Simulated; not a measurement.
Reaction (formal exchange of groups at the Al–Si bond): `C[SiH2][AlH][GaH2]` + `CC=O` → `C[C](=O)[AlH][GaH2]` + `C[SiH3]`

Isolated molecules relaxed with PBE0-D4/def2-TZVP; ΔE leaves out vibrations. CCSD(T)/CBS adds triple-zeta CCSD(T) − MP2 to the extrapolated MP2 energy (def2 sets, frozen cores). This one scheme is used for every species. Functionals use def2-TZVPP. HSE06 is defined as in plane-wave codes. For Ga outer-core shells are correlated without core-valence functions, which leaves a few kJ/mol of doubt a bond. Scalar relativity is left out up to krypton. Each species was taken in one conformer, which may not be the lowest. Close contacts that the SMILES don't draw, and that count in the energies: Ga···O 2.19 Å in `C[C](=O)[AlH][GaH2]`.

```
             level  ΔE (kcal/mol)
       LDA (SPW92)           -3.1
           PBE0-D4            1.4
        r2SCANh-D4           -0.7
          HSE06-D4            1.6
         CAM-B3LYP           -1.6
CCSD(T)/def2-TZVPP           -2.0
SCS-MP2/def2-QZVPP           -2.2
     MP2/CBS(def2)           -2.9
```

What does CCSD(T)/CBS give? (Estimate.)

The calculation gave: -1.8 kcal/mol. The listed levels differ from it by -1.3, 3.2, 1.1, 3.4, 0.2, -0.2, -0.4, -1.1 kcal/mol.

Largest T1 diagnostic among the species: 0.016.

The D4 term adds −1.2 kcal/mol with B3LYP and −0.6 kcal/mol with PBE0; it sums over pairs of atoms, weighted by their polarisabilities, and B3LYP, whose exchange is more repulsive, gets the larger term. From BLYP to BHLYP (50 % exact exchange), in def2-TZVPP and without D4, ΔE moves by −1.2 kcal/mol.

CCSD(T)/CBS has its own doubt, a few kJ/mol and more with outer-core shells, so smaller differences from it don't rank the levels.

B3LYP here is the variant with VWN-RPA as its local correlation; programs differ in this.

Wall times of runs on species here (7 to 12 atoms): PBE0-D4/def2-TZVPP single point (4 runs), 0.7 to 3.5 s each; r2SCANh-D4/def2-TZVPP single point (4 runs), 1.2 to 6 s each; MP2/def2-QZVPP single point (2 runs), 25 to 28 s each; PBE0-D4/def2-TZVP relaxation (4 runs), 2.9 s to 3 min each; CCSD(T)/def2-TZVPP single point (4 runs), 3.9 s to 3.7 min each; PBE0-D4/def2-TZVP vibrational analysis (4 runs), 18 s to 3.3 min each. They ran on 4 threads of various AMD EPYC and Arm Neoverse processors. The hosts were shared with other jobs. The program was a development build.
